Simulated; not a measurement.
Correlation energies from several functionals, in hartree. Species: Tl2+ [Xe] 4f14 5d10 6s1; I24+ [Ar] 3d10 4s1; B+ [He] 2s2. Method: non-relativistic Kohn-Sham, LDA (Slater exchange, Perdew-Wang correlation), spin-polarised, spherical densities, point nucleus; computed with a radial shooting solver on a logarithmic mesh with Libxc functionals. Every spin shell is full or empty, so the densities are truly spherical. Functionals are evaluated on that one density, not self-consistently.

| functional | Tl2+ | I24+ | B+ |
|---|---|---|---|
| PW92 | -8.3458 | -3.3309 | -0.25161 |
| VWN5 | -8.3800 | -3.3442 | -0.25257 |
| Wigner | -4.2794 | -1.5753 | -0.19345 |
| Chachiyo | -8.2556 | -3.3011 | -0.24597 |
| PBE | -4.9144 | -1.6191 | -0.091601 |
| PBEsol | -5.4969 | -1.8588 | -0.11250 |
| LYP | -4.3366 | -1.5881 | -0.10694 |
| P86 | -5.5149 | -1.9521 | -0.10081 |
| PW91 | -5.2723 | -1.8082 | -0.10246 |
| AM05 | -7.8696 | -3.0935 | -0.22051 |
| OP (B88) | -4.2586 | -1.5559 | -0.11231 |
| TPSS | -4.9108 | -1.6208 | -0.093280 |
| SCAN | -4.9407 | -1.6151 | -0.091089 |
| r2SCAN | -4.9546 | -1.6263 | -0.091330 |
| B95 | -6.1052 | -2.1740 | -0.10576 |

Run times: 3 timed runs behind this needed 0.13 to 0.42 s of wall time each, on one thread (processor not recorded).
